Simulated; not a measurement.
All-electron atom: Ge+ in [Ar] 3d10 4s2 4p1. All-electron calculation, Dirac Kohn-Sham, PW91, spin-unpolarised, spherical densities, finite nucleus; open shells are shared between the two j in proportion to 2j + 1; Fermi nuclear charge, rms radius 4.0742 fm. Program: a radial shooting solver on a logarithmic mesh with Libxc functionals.

X-ray form factor f0, the Fourier transform of the density (f0(0) = 31):

sin(theta)/lambda (1/angstrom)  f0 (electrons)
0.05                                    30.500
0.1                                     29.186
0.15                                    27.448
0.2                                     25.606
0.25                                    23.813
0.3                                     22.114
0.4                                     18.981
0.5                                     16.179
0.6                                     13.757
0.8                                     10.181
1                                        8.059
1.25                                     6.628
1.5                                      5.774
2                                        4.442

The run behind this took 0.1 s on one thread (processor not recorded).
